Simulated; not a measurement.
`C[SiH](F)N[SiH2]O` + `N=C(F)Cl` → `C[SiH](F)N[SiH2]F` + `N=C(O)Cl`  (formal exchange of groups at the Si–O bond)

Gas-phase electronic energies from the program, PBE0-D4/def2-TZVP geometries. CBS: MP2 limit from def2 TZ/QZ plus the TZ coupled-cluster correction, frozen cores. DFT in def2-TZVPP. One conformer a species, not always the lowest.

| species | r2SCAN energy (Eh) |
| --- | --- |
| `C[SiH](F)N[SiH2]O` | -851.87575 |
| `N=C(F)Cl` | -653.46225 |
| `C[SiH](F)N[SiH2]F` | -875.91684 |
| `N=C(O)Cl` | -629.45068 |

Work out ΔE.

ΔE = (-875.91684) + (-629.45068) − (-851.87575) − (-653.46225) = -0.02952 Eh = -0.80 eV. CCSD(T)/CBS gives -0.83 eV.

Largest T1 diagnostic among the species: 0.013.

In def2-TZVPP, CCSD(T) changes the Hartree–Fock value by +0.07 eV (the triples alone add +0.01 eV) and MP2 changes it by +0.03 eV. The D4 term adds +0.05 eV with B3LYP and +0.03 eV with PBE0; it sums over pairs of atoms, weighted by their polarisabilities, and B3LYP, whose exchange is more repulsive, gets the larger term.

B3LYP here is the variant with VWN-RPA as its local correlation; programs differ in this.

Wall times of runs on species here: PBE0-D4/def2-TZVP vibrational analysis (3 runs), 40 s to 1.7 min each. They ran on 2 threads of various AMD EPYC and Arm Neoverse processors, plus one NVIDIA H100 GPU for one of the runs. Shared hosts and GPUs; development build.
